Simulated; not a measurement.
Fm88+, 12 electrons, occupied as [Ne] 3s2. All-electron calculation, non-relativistic Kohn-Sham, LDA (Slater exchange, Perdew-Wang correlation), spin-unpolarised, spherical densities, point nucleus; relativity is left out, which matters for an element this heavy. Program: a radial shooting solver on a logarithmic mesh with Libxc functionals.

Radial electron density D(r) = 4 pi r^2 rho(r):

| r (bohr) | D(r) (e/bohr) |
|---|---|
| 0.0007122 | 3.997 |
| 0.0008982 | 6.125 |
| 0.001133 | 9.294 |
| 0.00144 | 14.12 |
| 0.001816 | 20.84 |
| 0.00229 | 30.14 |
| 0.002911 | 43.02 |
| 0.003672 | 58.78 |
| 0.00463 | 77.23 |
| 0.005839 | 96.63 |
| 0.007423 | 114.3 |
| 0.009362 | 125.0 |
| 0.01181 | 126.1 |
| 0.01489 | 118.4 |
| 0.01893 | 108.4 |
| 0.02387 | 108.3 |
| 0.0301 | 123.9 |
| 0.03796 | 145.7 |
| 0.04826 | 149.1 |
| 0.06086 | 117.8 |
| 0.07676 | 68.24 |
| 0.09758 | 33.05 |
| 0.1231 | 23.39 |
| 0.1552 | 18.07 |
| 0.1957 | 8.435 |
| 0.2488 | 1.770 |
| 0.3138 | 0.1582 |
| 0.3957 | 0.004781 |

D(r) has 2 maxima, at r = 0.0108, 0.0442 bohr, and minima at 0.0213 bohr, inside which lie 2.06 electrons.

The calculation behind this took 0.05 s of wall time on one thread (processor not recorded).
